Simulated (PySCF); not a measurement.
C5H3F3NO (doublet state).
Geometry (GFN2-xTB, Å), atoms numbered from 1 in this order:
```
atom  x, y, z in Å
N1     2.6146    1.8929    0.4391
C2     1.7459    0.9784    0.7577
O3     1.9182    0.4369    1.8678
C4     0.6705    0.6685   -0.1843
C5    -0.2490   -0.2637    0.0979
C6    -1.3263   -0.6102   -0.7911
F7    -1.4057    0.0445   -1.9628
C8    -2.2553   -1.5419   -0.5308
F9    -2.2774   -2.2484    0.5864
F10   -3.2512   -1.8792   -1.3254
H11    3.3535    2.0964    1.1000
H12    0.6690    1.2312   -1.1051
H13   -0.2113   -0.8049    1.0330
```

The hyperfine couplings belong to this conformer and change with its torsions.

Identity: `[NH]C(=O)/C=C/C(F)=C(F)F` [radical].

Computed with UKS B3LYP, pcH-1 on C F H N O, non-relativistic, mean-field spin-orbit, GIAO in PySCF. Geometry: GFN2-xTB, one conformer, isolated molecule. Couplings are sensitive to structure, and on GFN2-xTB geometries they can be far from those on DFT ones. Stability of the SCF solution: not tested.

Q: What is the g tensor, term by term?

A: 
```json
{"Δg (ppt)": "relativistic mass correction", "1": "-0.28", "2": "-0.28", "3": "-0.28"}
{"Δg (ppt)": "gauge correction", "1": "0.06", "2": "-0.02", "3": "0.01"}
{"Δg (ppt)": "orbital Zeeman/spin–orbit", "1": "-0.86", "2": "3.01", "3": "22.67"}
{"Δg (ppt)": "total", "1": "-1.08", "2": "2.71", "3": "22.41"}
```

So g = 2.00124, 2.00503, 2.02473 and g_iso = 2.01033; the tensor is rhombic: the two nearest values differ by 16 % of g3 − g1. Axes: g1 points within 1° of the N1–H11 bond and g2 is normal to the molecular plane. The parts are diagonal elements in the principal axes of g·gᵀ, so they add up to the total only to first order.

Q: How much does each term add to the isotropic shift?

A: The orbital-Zeeman/spin–orbit term 8.27, the mass correction -0.28 and the gauge correction 0.02 ppt, for a total of 8.01 ppt. The orbital-Zeeman/spin–orbit term is the largest in size. The mass correction is the same along every axis, so the anisotropy comes from the other two: their spans along these axes are 0.07 (gauge) and 23.54 ppt (orbital Zeeman/spin–orbit).

Q: What are the electron Larmor frequencies g μB B/h along the three axes at 350 mT?

A: 9.8034, 9.8220, 9.9185 GHz for g1, g2 and g3, a range of 115.1 MHz.

Q: At 34.112 GHz, how far is the centre of the isotropic spectrum from where a free electron (g = 2.002319) resonates?

A: B = hν/(g μB) with μB/h = 13.99624 MHz/mT gives 1217.20 mT for the free electron and 1212.35 mT at g_iso, 4.85 mT lower.

Q: In a frozen sample, at which fields do the three g values resonate at 9.5, 34, 94 and 263 GHz (hyperfine left aside), and which band first spreads them over more than twice a line width of 1.0 mT?

A: 
```
band    GHz  B(g3) mT  B(g2) mT  B(g1) mT  spread mT
   X    9.5    335.23    338.53    339.17       3.93
   Q   34.0   1199.78   1211.56   1213.86      14.08
   W   94.0   3317.04   3349.62   3355.96      38.93
   J  263.0   9280.64   9371.80   9389.56     108.92
```

The spread grows in proportion to the frequency. X band is the first where it exceeds 2.0 mT.

The largest Mulliken spin populations are on N1 (+0.53) and O3 (+0.52).

The HOMO–LUMO gaps are 4.76 eV among the α and 2.17 eV among the β orbitals.

The PySCF run behind this (13 atoms in its input) took 97 s of wall time on one thread of Arm Neoverse V1, with a peak memory of 1 GiB. The host was shared, so the time is rough.
